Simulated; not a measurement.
The numbers below are computed, except where a source is named.
Ga24+, 7 electrons, occupied as [He] 2s2 2p3. Level of theory: Dirac Kohn-Sham, PBE, spin-unpolarised, spherical densities, finite nucleus; open shells fill j = l - 1/2 first; Fermi nuclear charge, rms radius 3.9973 fm (a radial shooting solver on a logarithmic mesh with Libxc functionals).

Unscreened Slater integrals over Kohn-Sham orbitals (cm^-1). Large and small components are both included.

| integral | value |
|---|---|
| F0(2p3/2,2p3/2) | 1114400 |
| F2(2p3/2,2p3/2) | 533040 |
| F0(2p3/2,2p1/2) | 1124100 |
| G2(2p3/2,2p1/2) | 531690 |
| F0(2p3/2,2s1/2) | 1020200 |
| G1(2p3/2,2s1/2) | 576380 |
| F0(2p3/2,1s1/2) | 1509600 |
| G1(2p3/2,1s1/2) | 276610 |
| F0(2p1/2,2p1/2) | 1134200 |
| F0(2p1/2,2s1/2) | 1027300 |
| G1(2p1/2,2s1/2) | 573130 |
| F0(2p1/2,1s1/2) | 1541300 |
| G1(2p1/2,1s1/2) | 282760 |
| F0(2s1/2,2s1/2) | 960650 |
| F0(2s1/2,1s1/2) | 1350500 |
| G0(2s1/2,1s1/2) | 135670 |
| F0(1s1/2,1s1/2) | 4261000 |

The run behind this took 0.03 s of wall time on one thread (processor not recorded).
